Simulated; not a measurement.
A set of 12 reactions (ligand exchange), with CCSD(T)/CBS values in kJ/mol:

```json
{"reaction": "`Cl[SiH2][SeH]` + H–F → `F[SiH2]Cl` + H₂Se", "ΔE": "-77.2"}
{"reaction": "`[BH2][GeH2][O]C` + HBr → `[BH2][GeH2][Br]` + CH₃OH", "ΔE": "-59.6"}
{"reaction": "`[OH][AlH][Zn][F]` + `OCF` → `[OH][AlH][O]CF` + `[F][ZnH]`", "ΔE": "-100.2"}
{"reaction": "`CBNBN` + `BNC` → `BN(C)BC` + `NBN`", "ΔE": "30.1"}
{"reaction": "`[BH2][Al]([SiH3])[O][SiH3]` + `NB(N)O` → `NB(N)O[SiH3]` + `[BH2][AlH][O][SiH3]`", "ΔE": "-87.1"}
{"reaction": "`[CH3][Ga]([F])[SeH]` + CH₃OH → `C[O][Ga]([CH3])[F]` + H₂Se", "ΔE": "53.8"}
{"reaction": "`CBCl` + CH₃OH → `COBCl` + CH₄", "ΔE": "-140.7"}
{"reaction": "`NB(O)CF` + HCl → `NB(O)Cl` + `CF`", "ΔE": "-89.6"}
{"reaction": "`N[Si](O)([AlH2])[SiH3]` + NH₃ → `N[Si](N)(O)[SiH3]` + `[AlH3]`", "ΔE": "-79.9"}
{"reaction": "`[Br][GeH2][Br]` + HCl → `[Cl][GeH2][Br]` + HBr", "ΔE": "9.1"}
{"reaction": "`BCCBC` + `N=C(N)F` → `BNC(=N)F` + `CBCC`", "ΔE": "-127.6"}
{"reaction": "`[CH3][Mg][CH3]` + H–F → `[CH3][Mg][F]` + CH₄", "ΔE": "-202.2"}
```

Program: an electronic-structure code. Geometries: PBE0-D4/def2-TZVP. ΔE: electronic, gas phase. CCSD(T)/CBS adds triple-zeta CCSD(T) − MP2 to the extrapolated MP2 energy (def2 sets, frozen cores). This one scheme is used for every species. Functionals use def2-TZVPP. B3LYP here is the variant with VWN-RPA as its local correlation; programs differ in this. For Br, Ga, Ge, Mg, Se outer-core shells are correlated without core-valence functions, which leaves a few kJ/mol of doubt a bond. Scalar relativity is left out up to krypton. Each species was taken in one conformer, which may not be the lowest.

(1) Give the mean, mean absolute and largest difference (level minus CCSD(T)/CBS, kJ/mol) for: PBE0-D4, B3LYP-D4, ωB97X-V, ωB97M-V, B2PLYP, PBE, r2SCAN, B3LYP, HF/def2-TZVPP, SCS-MP2/def2-TZVPP, MP2/def2-QZVPP, SCS-MP2/def2-QZVPP, MP2/CBS(def2), CCSD/CBS(def2). (Estimate.)

The largest T1 diagnostic in the set is 0.018, for `[F][ZnH]` (customary mark 0.02).

CCSD(T)/CBS is a level of theory with its own doubt, and the functionals carry their triple-zeta basis error, so these figures describe this set and don't rank the functionals.

Answers

(1) The program gave:
```
             level   mean  mean absolute  largest
           PBE0-D4    4.6            6.2     17.8
          B3LYP-D4   -2.5            3.2    -11.6
           ωB97X-V   -2.2            2.7    -10.1
           ωB97M-V   -2.7            3.0     -7.7
            B2PLYP   -4.1            4.8    -12.4
               PBE    6.7            7.9     27.0
            r2SCAN   -1.4            4.2    -11.2
             B3LYP   -2.8            4.6    -16.0
     HF/def2-TZVPP  -10.6           10.9    -26.6
SCS-MP2/def2-TZVPP   -5.5            6.1    -12.7
    MP2/def2-QZVPP   -3.4            4.1     -9.7
SCS-MP2/def2-QZVPP   -5.1            5.4    -13.3
     MP2/CBS(def2)   -2.5            4.4     -9.2
    CCSD/CBS(def2)   -1.1            1.4     -3.3
```

Wall times of runs on species here (2 to 15 atoms): PBE0-D4/def2-TZVPP single point (41 runs), 0.15 to 6 s each on 2 to 4 threads, plus one NVIDIA H100 GPU for one of the runs; B97M-V/def2-TZVPP single point (35 runs), 0.45 to 16 s each on 2 to 4 threads; wB97M-V/def2-TZVPP single point (41 runs), 0.55 to 27 s each on 2 to 4 threads, plus one NVIDIA H100 GPU for one of the runs; CCSD(T)/def2-QZVPP single point (11 runs), 0.75 to 87 s each on 2 to 4 threads, plus one NVIDIA H100 GPU for one of the runs; MP2/def2-QZVPP single point (28 runs), 3.1 to 32 s each on 2 to 4 threads, plus one NVIDIA H100 GPU for 3 of the runs; PBE0-D4/def2-TZVP vibrational analysis (35 runs), 1.2 s to 3.6 min each on 2 to 4 threads, plus one NVIDIA H100 GPU for 2 of the runs. They ran on various AMD EPYC, Arm Neoverse and Intel Xeon processors (where recorded). Some hosts and some GPUs were shared, and the program was a development build.
